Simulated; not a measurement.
`CCOB(Cl)Cl` + CH₃OH → `COB(Cl)Cl` + `CCO`  (ligand exchange at a B–O bond)

Calculated with an electronic-structure code (gas phase, PBE0-D4/def2-TZVP geometries, no zero-point term in ΔE). CCSD(T)/CBS adds triple-zeta CCSD(T) − MP2 to the extrapolated MP2 energy (def2 sets, frozen cores). This one scheme is used for every species. Functionals use def2-TZVPP. One conformer a species, not always the lowest.

```tsv
level	ΔE (kcal/mol)	difference from CCSD(T)/CBS
revPBE-D4	0.6	-0.3
r2SCAN0-D4	0.6	-0.3
PBE	-0.1	-1.0
BLYP	-0.2	-1.1
MP2/def2-TZVPP	1.0	0.1
CCSD/def2-TZVPP	0.7	-0.2
CCSD(T)/def2-TZVPP	0.8	-0.1
HF/CBS(def2)	0.3	-0.6
MP2/CBS(def2)	1.0	0.1
CCSD/CBS(def2)	0.8	-0.1
CCSD(T)/CBS	0.9	0
```

Largest T1 diagnostic among the species: 0.012.

Leaving LDA and LC-ωPBE aside and taking each functional with its dispersion term where it has one, the values, not all of them listed here, spread over 0.4 kcal/mol, from B2PLYP to BHLYP-D4. The D4 term adds +0.7 kcal/mol with B3LYP and +0.5 kcal/mol with PBE0; it sums over pairs of atoms, weighted by their polarisabilities, and B3LYP, whose exchange is more repulsive, gets the larger term.

B3LYP here is the variant with VWN-RPA as its local correlation; programs differ in this.

CCSD(T)/CBS has its own doubt, a few kJ/mol and more with outer-core shells, so smaller differences from it don't rank the levels.

Wall-clock times of runs on species here (6 to 11 atoms): revPBE-D4/def2-TZVPP single point (4 runs), 1.1 to 11 s each on 2 threads; CCSD(T)/def2-TZVPP single point (4 runs), 6.5 s to 2.6 min each on 2 threads, plus one NVIDIA H100 GPU for one of the runs. The processor wasn't recorded. Some GPUs were shared, so the times are rough. The program was a development build.
